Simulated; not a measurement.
C₃H₁₀GeZn, SMILES `[CH3][Zn][CH2][CH2][GeH3]`. Charge 0, multiplicity 1. Geometry: relaxed with PBE0-D4/def2-TZVP. It is one conformer, not always the lowest.

```xyz
15

C    -1.999    2.330    0.070
Zn   -1.018    0.734    0.586
C    -0.044   -0.871    1.157
C     1.357   -1.039    0.564
Ge    1.307   -1.092   -1.391
H    -2.443    2.209   -0.921
H    -2.805    2.549    0.775
H    -1.339    3.201    0.035
H    -0.663   -1.741    0.906
H     0.009   -0.859    2.253
H     1.848   -1.953    0.918
H     2.014   -0.210    0.845
H     0.602    0.196   -1.883
H     2.703   -1.163   -2.035
H     0.471   -2.291   -1.880
```

**Question.** What is the dipole moment at B3LYP/def2-TZVPP? (An estimate is asked.)

**Answer.** The program gave: 0.92 D, with components (0.08, -0.13, 0.91) D in this frame, pointing from negative to positive charge.

**Question.** And with PBE, r2SCAN, ωB97M-V? (Estimate.)

**Answer.** The program gave: PBE 0.92 D, r2SCAN 0.92 D, ωB97M-V 0.89 D.

**Question.** Give the Mulliken charges with B3LYP, PBE, r2SCAN in def2-TZVPP. (An estimate is asked.)

**Answer.** The program gave:
| atom | B3LYP | PBE | r2SCAN |
| --- | --- | --- | --- |
| C1 | -0.46 | -0.43 | -0.38 |
| Zn2 | 0.31 | 0.23 | 0.31 |
| C3 | -0.25 | -0.21 | -0.21 |
| C4 | -0.26 | -0.25 | -0.18 |
| Ge5 | 0.09 | 0.07 | 0.10 |
| H6 | 0.09 | 0.10 | 0.07 |
| H7 | 0.09 | 0.09 | 0.06 |
| H8 | 0.09 | 0.10 | 0.07 |
| H9 | 0.09 | 0.09 | 0.07 |
| H10 | 0.09 | 0.09 | 0.06 |
| H11 | 0.09 | 0.09 | 0.06 |
| H12 | 0.09 | 0.10 | 0.06 |
| H13 | -0.03 | -0.02 | -0.04 |
| H14 | -0.02 | -0.02 | -0.02 |
| H15 | -0.02 | -0.02 | -0.02 |

B3LYP here is the variant with VWN-RPA as its local correlation; programs differ in this.

Wall-clock times of runs on this molecule (15 atoms): PBE0-D4/def2-TZVPP single point, 5.5 s; B97M-V/def2-TZVPP single point, 6.5 s; wB97M-V/def2-TZVPP single point, 8 s; PBE0-D4/def2-TZVP relaxation, 27 s; PBE0-D4/def2-TZVP vibrational analysis, 3.3 min. They ran on one NVIDIA H100 GPU, with 2 threads of AMD EPYC 7R13. The hosts and some GPUs were shared, and the program was a development build.
